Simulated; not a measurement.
Starting geometry of a relaxation: W(O)2F2 (intended: bonds W1–O2, W1–O3, W1–F4, W1–F5), bond W1-O3 stretched by 0.5 A.

```xyz
5

W      0.0673    -0.0204    -0.0652
O      1.3246    -0.3928    -1.1221
O      0.6452    -0.0405     2.0409
F     -0.6802     1.5956    -0.5065
F     -1.3567    -1.1420    -0.3470
```
Charge 0, spin multiplicity 3.

Method: PBE0/def2-TZVP with def2 ECPs, unrestricted.

After 10 energy evaluations the energy has fallen by 18.2 kcal/mol and the intended bonds are there. The end point (Cs): first-order saddle, 121i cm⁻¹. The lowest imaginary mode moves mainly O2, F4, F5, O3. The symmetry of the start probably held the run here.
Pushed off the saddle, the structure relaxes by a further 5.01 kcal/mol and now the bonds are those of the previous point (now against before: O–W 1.73/1.83 against 1.69/1.88 Å; sorted bond angles differing by up to 21°, perhaps another electronic state). The end point (C1): minimum.

Final geometry:
Distances (Å): W1–O2 1.730, W1–O3 1.826, W1–F4 1.869, W1–F5 1.859; angles (°): O2–W1–O3 90.5, O2–W1–F4 135.2, O2–W1–F5 104.2, O3–W1–F4 99.1, O3–W1–F5 135.7, F4–W1–F5 98.9.

At the end point <S²> = 2.03. Spin–orbit coupling is left out, which matters for heavy atoms. The multiplicity was held at 3; other spin states were not compared, and one may lie lower. Bonds are judged by distance (1.2 times the sum of covalent radii, 1.32 for bridging hydrogen, 1.5 where pieces are held stiffly; atoms across a flat four-ring of two O, N, S or halogen bridges, and doubly bridged s-block atoms, are not joined).

The first relaxation and Hessian took roughly 8 core-minutes.
